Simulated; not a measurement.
Values are calculated unless marked as measured or tabulated.
Trend from F3+ to At3+: ionisation energy by Delta-SCF between NIST ground configurations, and size. Code: a radial shooting solver on a logarithmic mesh with Libxc functionals. Model: scalar-relativistic Kohn-Sham, PBE, spin-polarised, spherical densities, finite nucleus; open shells are filled with parallel spins first (spin-orbit coupling, left out, can overturn this in heavy ions); Fermi nuclear charge, rms radius of each element as measured or else 0.836 A^(1/3) + 0.57 fm.

| species | configuration | configuration of the ion | IE (eV) | NIST (eV) | kind | -e(HOMO) (eV) | outermost | <r> outermost (bohr) | r at 0.001 e/bohr^3 (bohr) |
|---|---|---|---|---|---|---|---|---|---|
| F3+ | [He] 2s2 2p2 | [He] 2s2 2p1 | 87.823 | 87.18 | semi-emp. | 75.093 (2p) | 2s | 0.887 | 2.25 |
| Cl3+ | [Ne] 3s2 3p2 | [Ne] 3s2 3p1 | 53.303 | 53.2 | semi-emp. | 46.350 (3p) | 3p | 1.51 | 3.04 |
| Br3+ | [Ar] 3d10 4s2 4p2 | [Ar] 3d10 4s2 4p1 | 46.911 | 47.78 | exp. | 40.934 (4p) | 4p | 1.76 | 3.28 |
| I3+ | [Kr] 4d10 5s2 5p2 | [Kr] 4d10 5s2 5p1 | 40.139 | 40.36 | exp. | 35.149 (5p) | 5p | 2.11 | 3.64 |
| At3+ | [Hg] 6p2 | [Hg] 6p1 | 37.767 | 39.650 | semi-emp. | 33.093 (6p) | 6p | 2.25 | 3.75 |

Reference values: NIST Atomic Spectra Database (exp. = measured, semi-emp. = semi-empirical, theory = theoretical value adopted there). Open shells are spherical and high-spin; term and fine-structure splittings are not resolved. Spin-orbit splitting is averaged out at the scalar-relativistic level.

Cost: 10 timed runs behind this took 0.1 to 0.39 s of wall time each (median 0.22 s), on one thread (processor not recorded).
